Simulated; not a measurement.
The numbers below are computed, except where a source is named.
All-electron atom: Os XLI in [Kr]. Level of theory: scalar-relativistic Kohn-Sham, LDA (Slater exchange, Perdew-Wang correlation), spin-unpolarised, spherical densities, finite nucleus; Fermi nuclear charge, rms radius 5.4126 fm (a radial shooting solver on a logarithmic mesh with Libxc functionals).

Unscreened Slater integrals over Kohn-Sham orbitals (eV).

\begin{tabular}{lr}
integral & value \\ \hline
F0(4p,4p) & 60.977 \\
F2(4p,4p) & 31.743 \\
F0(4p,4s) & 61.825 \\
G1(4p,4s) & 41.732 \\
F0(4p,3d) & 77.298 \\
F2(4p,3d) & 22.258 \\
G1(4p,3d) & 7.2135 \\
G3(4p,3d) & 7.3029 \\
F0(4p,3p) & 75.975 \\
F2(4p,3p) & 23.814 \\
G0(4p,3p) & 6.4512 \\
G2(4p,3p) & 7.7596 \\
F0(4s,4s) & 62.753 \\
F0(4s,3d) & 78.767 \\
G2(4s,3d) & 7.4533 \\
F0(4s,3p) & 77.406 \\
G1(4s,3p) & 7.8098 \\
F0(3d,3d) & 142.56 \\
F2(3d,3d) & 72.876 \\
F4(3d,3d) & 46.940 \\
F0(3d,3p) & 133.18 \\
F2(3d,3p) & 64.084 \\
G1(3d,3p) & 69.967 \\
G3(3d,3p) & 46.256 \\
F0(3p,3p) & 127.70 \\
F2(3p,3p) & 63.971 \\
\end{tabular}

Run time: the calculation behind this took 0.1 s of wall time on one thread (processor not recorded).
